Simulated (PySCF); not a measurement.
PySCF job for Al(Et)(OH)(NH2) (C2H8AlNO), SMILES C[CH2][Al]([NH2])[OH], PBE/def2-TZVP. Coordinates come from a PBE0-D3(BJ)/def2-SVP optimisation. The structure was generated by enumeration; whether it is a known compound was not checked. Other conformers were not sampled.

```python
import numpy as np
from pyscf import gto, scf, dft, lo
from pyscf.data import radii
from pyscf.prop.polarizability import rks as pol

mol = gto.M(
    atom='''
    Al   -0.08863168    0.03743028    0.53268607
    C     0.18271396   -0.96690973   -1.12079571
    C     0.36792652   -0.11246462   -2.37654473
    H    -0.69674392   -1.62703266   -1.24448089
    H     1.03577393   -1.65685109   -0.98985287
    H     1.27437737    0.51162218   -2.31560391
    H    -0.47809206    0.57634518   -2.52619381
    H     0.45946423   -0.72423871   -3.28976197
    O    -0.95407392    1.50704564    0.42212524
    H    -1.17226008    2.11151312    1.13105679
    N     0.51679754   -0.53928031    2.09963660
    H     0.39135712   -0.08966035    2.99913489
    H     1.04950099   -1.39344834    2.22036737
    ''',
    basis='def2-TZVP',
    charge=0,
    spin=0,
    max_memory=1600,
    verbose=4,
)
mf = dft.RKS(mol, xc='pbe').density_fit(auxbasis='def2-universal-jkfit')
mf.grids.level = 3
mf.conv_tol = 1e-10
mf.max_cycle = 100
mf.kernel()
mf.analyze()

dm = mf.make_rdm1()
dma, dmb = (dm[0], dm[1]) if dm.ndim == 3 else (dm / 2, dm / 2)
S, Zs, sl = mol.intor('int1e_ovlp'), mol.atom_charges(), mol.aoslice_by_atom()[:, 2:]
def atom_sum(d, blocks=sl):
    return np.array([d[p0:p1].sum() for p0, p1 in blocks])
pop = {'Mulliken': (atom_sum(np.diag(dma @ S)), atom_sum(np.diag(dmb @ S)))}
for name, c in (('lowdin', lo.orth_ao(mol, 'lowdin', pre_orth_ao=None)), ('meta_lowdin', lo.orth_ao(mol, 'meta_lowdin'))):
    c = S @ c
    pop[name] = (atom_sum(np.diag(c.T @ dma @ c)), atom_sum(np.diag(c.T @ dmb @ c)))
orbo = mf.mo_coeff[:, mf.mo_occ > 0]
c = S @ lo.vec_lowdin(lo.iao.iao(mol, orbo), S)
ref = lo.iao.reference_mol(mol).aoslice_by_atom()[:, 2:]
pop['IAO'] = (atom_sum(np.diag(c.T @ dma @ c), ref), atom_sum(np.diag(c.T @ dmb @ c), ref))
for name, (a, b) in pop.items():
    print(name, 'charges', (Zs - a - b).round(4), 'spin', (a - b).round(4))
PS, RS = (dma + dmb) @ S, (dma - dmb) @ S
mayer = np.array([[(PS[a:b, c:d] * PS[c:d, a:b].T + RS[a:b, c:d] * RS[c:d, a:b].T).sum() for c, d in sl] for a, b in sl])
c = S @ lo.orth_ao(mol, 'lowdin', pre_orth_ao=None)
wa, wb = c.T @ dma @ c, c.T @ dmb @ c
wiberg = np.array([[2 * (wa[a:b, e:f]**2 + wb[a:b, e:f]**2).sum() for e, f in sl] for a, b in sl])
for i in range(mol.natm):
    for j in range(i):
        if max(mayer[i, j], wiberg[i, j]) > 0.1:
            print(f'bond order {mol.atom_symbol(j)}{j + 1}-{mol.atom_symbol(i)}{i + 1}: Mayer {mayer[i, j]:.3f}, Wiberg (Lowdin) {wiberg[i, j]:.3f}')
# multipoles about the centre of nuclear charge
Zn = np.array([gto.charge(mol.atom_pure_symbol(i)) for i in range(mol.natm)])
O = Zn @ mol.atom_coords() / Zn.sum()
R = mol.atom_coords() - O
with mol.with_common_orig(O):
    r, rr = mol.intor('int1e_r'), mol.intor('int1e_rr').reshape(3, 3, mol.nao, mol.nao)
dip = (Zs @ R - np.einsum('xij,ij->x', r, dma + dmb)) * 2.541746473
q2 = np.einsum('a,ax,ay->xy', Zs, R, R) - np.einsum('xyij,ij->xy', rr, dma + dmb)
quad = (1.5 * q2 - 0.5 * np.trace(q2) * np.eye(3)) * 1.3450342
print('dipole / D', dip.round(4), 'traceless quadrupole (Buckingham) / D A', quad.round(4))
# charges fitted to the electrostatic potential on shells of 1.4 to 2.0 van der Waals radii
rv = radii.VDW[Zn]
leb = dft.LebedevGrid.MakeAngularGrid(50)[:, :3]
pts = np.vstack([p for s in (1.4, 1.6, 1.8, 2.0) for i in range(mol.natm) for p in [mol.atom_coord(i) + s * rv[i] * leb]
                 for p in [p[(np.linalg.norm(p[:, None] - mol.atom_coords(), axis=2) >= s * rv - 1e-6).all(1)]]])
A = 1 / np.linalg.norm(pts[:, None] - mol.atom_coords(), axis=2)
V = A @ Zs - np.hstack([np.einsum('gij,ij->g', mol.intor('int1e_grids', grids=p), dma + dmb) for p in np.array_split(pts, 40)])
n = mol.natm
esp = np.linalg.solve(np.block([[A.T @ A, np.ones((n, 1))], [np.ones((1, n)), np.zeros((1, 1))]]), np.r_[A.T @ V, mol.charge])[:n]
print('ESP charges', esp.round(4))
p = pol.Polarizability(mf)
p.max_cycle_cphf = 60
try:
    alpha = p.polarizability()
except RuntimeError as err:
    print('polarisability failed:', err)
```

Log of the run:

```
PySCF version 2.14.0

[INPUT] verbose = 4
[INPUT] num. atoms = 13
[INPUT] num. electrons = 48
[INPUT] charge = 0
[INPUT] spin (= nelec alpha-beta = 2S) = 0
[INPUT] symmetry False subgroup None
[INPUT] Mole.unit = angstrom
[INPUT] Symbol           X                Y                Z      unit          X                Y                Z       unit  Magmom
[INPUT]  1 Al    -0.088631680000   0.037430280000   0.532686070000 AA   -0.167489601160   0.070732977966   1.006630782671 Bohr   0.0
[INPUT]  2 C      0.182713960000  -0.966909730000  -1.120795710000 AA    0.345279343535  -1.827194576877  -2.117996933487 Bohr   0.0
[INPUT]  3 C      0.367926520000  -0.112464620000  -2.376544730000 AA    0.695280356764  -0.212527330503  -4.491018662478 Bohr   0.0
[INPUT]  4 H     -0.696743920000  -1.627032660000  -1.244480890000 AA   -1.316655187756  -3.074646123123  -2.351728049355 Bohr   0.0
[INPUT]  5 H      1.035773930000  -1.656851090000  -0.989852870000 AA    1.957329054664  -3.130994789287  -1.870550827915 Bohr   0.0
[INPUT]  6 H      1.274377370000   0.511622180000  -2.315603910000 AA    2.408224208644   0.966825799453  -4.375857202872 Bohr   0.0
[INPUT]  7 H     -0.478092060000   0.576345180000  -2.526193810000 AA   -0.903463055729   1.089134543413  -4.773814438472 Bohr   0.0
[INPUT]  8 H      0.459464230000  -0.724238710000  -3.289761970000 AA    0.868261558734  -1.368612810708  -6.216749138310 Bohr   0.0
[INPUT]  9 O     -0.954073920000   1.507045640000   0.422125240000 AA   -1.802938411390   2.847903516820   0.797701093866 Bohr   0.0
[INPUT] 10 H     -1.172260080000   2.111513120000   1.131056790000 AA   -2.215250497961   3.990181505226   2.137387564430 Bohr   0.0
[INPUT] 11 N      0.516797540000  -0.539280310000   2.099636600000 AA    0.976605812449  -1.019092090271   3.967738135113 Bohr   0.0
[INPUT] 12 H      0.391357120000  -0.089660350000   2.999134890000 AA    0.739557773699  -0.169433505733   5.667543552728 Bohr   0.0
[INPUT] 13 H      1.049500990000  -1.393448340000   2.220367370000 AA    1.983269438560  -2.633235731330   4.195886225221 Bohr   0.0

nuclear repulsion = 219.688179499954
number of shells = 89
number of NR pGTOs = 311
number of NR cGTOs = 209
basis = def2-TZVP
ecp = {}


[settings echo left out]
init E= -453.212743053973
  HOMO = -0.319994717062416  LUMO = -0.0775267271506197  gap/eV = 6.59789
cycle= 1 E= -452.936772302201  delta_E= 0.276  |g|= 1.19  |ddm|= 2.63
  HOMO = -0.0438752597986973  LUMO = 0.026537909031182  gap/eV = 1.91604
cycle= 2 E= -451.684283124463  delta_E= 1.25  |g|= 2.61  |ddm|= 3.03
  HOMO = -0.188899878758961  LUMO = -0.0290826109961932  gap/eV = 4.34885
cycle= 3 E= -453.190664899613  delta_E= -1.51  |g|= 0.409  |ddm|= 2.55
  HOMO = -0.231159373122604  LUMO = -0.0294966930094288  gap/eV = 5.48752
cycle= 4 E= -453.220530796511  delta_E= -0.0299  |g|= 0.197  |ddm|= 0.364
  HOMO = -0.210715155273107  LUMO = -0.025375382302321  gap/eV = 5.04335
cycle= 5 E= -453.227997497154  delta_E= -0.00747  |g|= 0.049  |ddm|= 0.118
  HOMO = -0.215212726347555  LUMO = -0.0248793778519928  gap/eV = 5.17923
cycle= 6 E= -453.228453225075  delta_E= -0.000456  |g|= 0.0224  |ddm|= 0.0452
  HOMO = -0.213185112530436  LUMO = -0.024981069191263  gap/eV = 5.12129
cycle= 7 E= -453.228572410483  delta_E= -0.000119  |g|= 0.00445  |ddm|= 0.0165
  HOMO = -0.213303284292342  LUMO = -0.0251221202075413  gap/eV = 5.12067
cycle= 8 E= -453.228576639138  delta_E= -4.23e-06  |g|= 0.00117  |ddm|= 0.00404
  HOMO = -0.213310625677069  LUMO = -0.0251181942888381  gap/eV = 5.12098
cycle= 9 E= -453.228576905339  delta_E= -2.66e-07  |g|= 0.000361  |ddm|= 0.000907
  HOMO = -0.213328191949092  LUMO = -0.0251114913215683  gap/eV = 5.12164
cycle= 10 E= -453.228576933538  delta_E= -2.82e-08  |g|= 0.000148  |ddm|= 0.000358
  HOMO = -0.213334509850186  LUMO = -0.0251180344743261  gap/eV = 5.12163
cycle= 11 E= -453.22857693863  delta_E= -5.09e-09  |g|= 3.02e-05  |ddm|= 0.000135
  HOMO = -0.213330343134023  LUMO = -0.025116902535282  gap/eV = 5.12155
cycle= 12 E= -453.228576938851  delta_E= -2.21e-10  |g|= 5.77e-06  |ddm|= 2.6e-05
  HOMO = -0.213329987825268  LUMO = -0.0251169292771462  gap/eV = 5.12154
cycle= 13 E= -453.22857693886  delta_E= -8.53e-12  |g|= 2.95e-06  |ddm|= 7.12e-06
  HOMO = -0.213330416611721  LUMO = -0.0251169807245679  gap/eV = 5.12155
Extra cycle  E= -453.228576938851  delta_E= 8.19e-12  |g|= 5.3e-06  |ddm|= 6.07e-06
converged SCF energy = -453.228576938851
**** SCF Summaries ****
Total Energy =                        -453.228576938851347
Nuclear Repulsion Energy =             219.688179499953549
One-electron Energy =                -1060.884208835684149
Two-electron Energy =                  387.967452396879253
Two-electron Coulomb Energy =          435.672599023427665
DFT Exchange-Correlation Energy =      -47.705146626548441
HOMO-LUMO gap [eV] =                     5.121548458075854
**** MO energy ****
MO #1   energy= -55.3328004099561  occ= 2
MO #2   energy= -18.7191684591744  occ= 2
[...]
pop of  1 C 3dxy          0.00077
pop of  1 C 3dyz          0.00060
pop of  1 C 3dz^2         0.00059
pop of  1 C 3dxz          0.00029
pop of  1 C 3dx2-y2       0.00035
pop of  1 C 4dxy          0.00042
pop of  1 C 4dyz          0.00022
pop of  1 C 4dz^2         0.00042
pop of  1 C 4dxz          0.00025
pop of  1 C 4dx2-y2       0.00007
pop of  1 C 4f-3          0.00062
pop of  1 C 4f-2          0.00013
pop of  1 C 4f-1          0.00076
pop of  1 C 4f+0          0.00003
pop of  1 C 4f+1          0.00007
pop of  1 C 4f+2          0.00003
pop of  1 C 4f+3          0.00002
pop of  2 C 1s            1.99985
pop of  2 C 2s            1.02841
pop of  2 C 3s            0.00199
pop of  2 C 4s            0.00069
pop of  2 C 5s            0.00002
pop of  2 C 2px           1.12913
pop of  2 C 2py           1.09976
pop of  2 C 2pz           1.05606
pop of  2 C 3px           0.00157
pop of  2 C 3py           0.00181
pop of  2 C 3pz           0.00186
pop of  2 C 4px           0.00026
pop of  2 C 4py           0.00039
pop of  2 C 4pz           0.00060
pop of  2 C 3dxy          0.00105
pop of  2 C 3dyz          0.00088
pop of  2 C 3dz^2         0.00098
pop of  2 C 3dxz          0.00015
pop of  2 C 3dx2-y2       0.00036
pop of  2 C 4dxy          0.00025
pop of  2 C 4dyz          0.00022
pop of  2 C 4dz^2         0.00019
pop of  2 C 4dxz          0.00007
pop of  2 C 4dx2-y2       0.00004
pop of  2 C 4f-3          0.00068
pop of  2 C 4f-2          0.00010
pop of  2 C 4f-1          0.00094
pop of  2 C 4f+0          0.00002
pop of  2 C 4f+1          0.00005
pop of  2 C 4f+2          0.00003
pop of  2 C 4f+3          0.00002
pop of  3 H 1s            0.87246
pop of  3 H 2s            0.00343
pop of  3 H 3s            0.00213
pop of  3 H 2px           0.00035
pop of  3 H 2py           0.00030
pop of  3 H 2pz           0.00024
pop of  4 H 1s            0.87665
pop of  4 H 2s            0.00335
pop of  4 H 3s            0.00212
pop of  4 H 2px           0.00033
pop of  4 H 2py           0.00030
pop of  4 H 2pz           0.00021
pop of  5 H 1s            0.88687
pop of  5 H 2s            0.00323
pop of  5 H 3s            0.00222
pop of  5 H 2px           0.00041
pop of  5 H 2py           0.00024
pop of  5 H 2pz           0.00007
pop of  6 H 1s            0.87667
pop of  6 H 2s            0.00357
pop of  6 H 3s            0.00238
pop of  6 H 2px           0.00036
pop of  6 H 2py           0.00028
pop of  6 H 2pz           0.00008
pop of  7 H 1s            0.88561
pop of  7 H 2s            0.00339
pop of  7 H 3s            0.00229
pop of  7 H 2px           0.00006
pop of  7 H 2py           0.00026
pop of  7 H 2pz           0.00041
pop of  8 O 1s            1.99993
pop of  8 O 2s            1.62571
pop of  8 O 3s            0.00217
pop of  8 O 4s            0.00072
pop of  8 O 5s            0.00008
pop of  8 O 2px           1.80599
pop of  8 O 2py           1.62981
pop of  8 O 2pz           1.67147
pop of  8 O 3px           0.00634
pop of  8 O 3py           0.00505
pop of  8 O 3pz           0.00369
pop of  8 O 4px           0.00026
pop of  8 O 4py           0.00046
pop of  8 O 4pz           0.00026
pop of  8 O 3dxy          0.00130
pop of  8 O 3dyz          0.00248
pop of  8 O 3dz^2         0.00223
pop of  8 O 3dxz          0.00121
pop of  8 O 3dx2-y2       0.00082
pop of  8 O 4dxy          0.00028
pop of  8 O 4dyz          0.00012
pop of  8 O 4dz^2         0.00022
pop of  8 O 4dxz          0.00009
pop of  8 O 4dx2-y2       0.00019
pop of  8 O 4f-3          0.00015
pop of  8 O 4f-2          0.00019
pop of  8 O 4f-1          0.00030
pop of  8 O 4f+0          0.00003
pop of  8 O 4f+1          0.00005
pop of  8 O 4f+2          0.00019
pop of  8 O 4f+3          0.00019
pop of  9 H 1s            0.64370
pop of  9 H 2s            0.00550
pop of  9 H 3s            0.00611
pop of  9 H 2px           0.00151
pop of  9 H 2py           0.00103
pop of  9 H 2pz           0.00128
pop of  10 N 1s           1.99989
pop of  10 N 2s           1.34569
pop of  10 N 3s           0.00190
pop of  10 N 4s           0.00194
pop of  10 N 5s           0.00019
pop of  10 N 2px          1.61193
pop of  10 N 2py          1.37610
pop of  10 N 2pz          1.36455
pop of  10 N 3px          0.01946
pop of  10 N 3py          0.00774
pop of  10 N 3pz          0.00223
pop of  10 N 4px          0.00085
pop of  10 N 4py          0.00052
pop of  10 N 4pz          0.00058
pop of  10 N 3dxy         0.00159
pop of  10 N 3dyz         0.00043
pop of  10 N 3dz^2        0.00126
pop of  10 N 3dxz         0.00027
pop of  10 N 3dx2-y2      0.00044
pop of  10 N 4dxy         0.00013
pop of  10 N 4dyz         0.00010
pop of  10 N 4dz^2        0.00027
pop of  10 N 4dxz         0.00009
pop of  10 N 4dx2-y2      0.00002
pop of  10 N 4f-3         0.00017
pop of  10 N 4f-2         0.00015
pop of  10 N 4f-1         0.00057
pop of  10 N 4f+0         0.00019
pop of  10 N 4f+1         0.00029
pop of  10 N 4f+2         0.00009
pop of  10 N 4f+3         0.00037
pop of  11 H 1s           0.76008
pop of  11 H 2s           0.00465
pop of  11 H 3s           0.00379
pop of  11 H 2px          0.00126
pop of  11 H 2py          0.00065
pop of  11 H 2pz          0.00054
pop of  12 H 1s           0.75558
pop of  12 H 2s           0.00416
pop of  12 H 3s           0.00375
pop of  12 H 2px          0.00137
pop of  12 H 2py          0.00083
pop of  12 H 2pz          0.00028
 [note: PySCF takes these on meta-Lowdin orbitals]
 ** Mulliken atomic charges  **
charge of    0Al =      0.95645
charge of    1C =     -0.49972
charge of    2C =     -0.32842
charge of    3H =      0.12110
charge of    4H =      0.11703
charge of    5H =      0.10696
charge of    6H =      0.11665
charge of    7H =      0.10799
charge of    8O =     -0.76197
charge of    9H =      0.34086
charge of   10N =     -0.74000
charge of   11H =      0.22904
charge of   12H =      0.23404
Dipole moment(X, Y, Z, Debye):  0.45367, -0.37867,  1.70900
Mulliken charges [ 0.5352 -0.3696 -0.3581  0.1135  0.1153  0.1103  0.1328  0.1115 -0.5178
  0.2929 -0.604   0.216   0.2219] spin [0. 0. 0. 0. 0. 0. 0. 0. 0. 0. 0. 0. 0.]
lowdin charges [-0.0436 -0.4128 -0.3354  0.1538  0.1495  0.1214  0.128   0.1135 -0.1077
  0.1696 -0.2554  0.1575  0.1616] spin [0. 0. 0. 0. 0. 0. 0. 0. 0. 0. 0. 0. 0.]
meta_lowdin charges [ 0.9564 -0.4997 -0.3284  0.1211  0.117   0.107   0.1167  0.108  -0.762
  0.3409 -0.74    0.229   0.234 ] spin [0. 0. 0. 0. 0. 0. 0. 0. 0. 0. 0. 0. 0.]
IAO charges [ 1.1295 -0.6319 -0.4108  0.1493  0.1452  0.1351  0.145   0.1366 -0.8071
  0.3575 -0.8774  0.262   0.267 ] spin [0. 0. 0. 0. 0. 0. 0. 0. 0. 0. 0. 0. 0.]
bond order Al1-C2: Mayer 0.983, Wiberg (Lowdin) 1.053
bond order Al1-C3: Mayer 0.029, Wiberg (Lowdin) 0.189
bond order C2-C3: Mayer 1.016, Wiberg (Lowdin) 1.332
bond order Al1-H4: Mayer 0.028, Wiberg (Lowdin) 0.114
bond order C2-H4: Mayer 0.924, Wiberg (Lowdin) 0.827
bond order Al1-H5: Mayer 0.017, Wiberg (Lowdin) 0.108
bond order C2-H5: Mayer 0.933, Wiberg (Lowdin) 0.833
bond order C3-H6: Mayer 0.969, Wiberg (Lowdin) 0.905
bond order C3-H7: Mayer 0.968, Wiberg (Lowdin) 0.901
bond order C3-H8: Mayer 0.961, Wiberg (Lowdin) 0.908
bond order Al1-O9: Mayer 1.214, Wiberg (Lowdin) 1.685
bond order Al1-H10: Mayer 0.030, Wiberg (Lowdin) 0.109
bond order O9-H10: Mayer 0.894, Wiberg (Lowdin) 1.033
bond order Al1-N11: Mayer 1.186, Wiberg (Lowdin) 1.561
bond order Al1-H12: Mayer 0.021, Wiberg (Lowdin) 0.108
bond order N11-H12: Mayer 0.922, Wiberg (Lowdin) 0.950
bond order Al1-H13: Mayer 0.018, Wiberg (Lowdin) 0.112
bond order N11-H13: Mayer 0.923, Wiberg (Lowdin) 0.945
dipole / D [ 0.4537 -0.3787  1.709 ] traceless quadrupole (Buckingham) / D A [[-2.3956 -1.0679 -0.89  ]
 [-1.0679 -0.1412  3.445 ]
 [-0.89    3.445   2.5367]]
ESP charges [ 1.0024e+00 -7.6700e-02 -2.1300e-01 -6.3000e-03  5.0000e-04  4.4900e-02
  6.5900e-02  4.6900e-02 -8.5210e-01  4.4430e-01 -1.3271e+00  4.5160e-01
  4.1870e-01]
Isotropic polarizability 62.6809036426
Polarizability anisotropy 17.1811662409
 [note: PySCF takes this from the diagonal elements only, so it depends on the orientation; the off-diagonal elements (here xy = -2.67 bohr^3) make the full anisotropy somewhat larger]
```

The run converged.
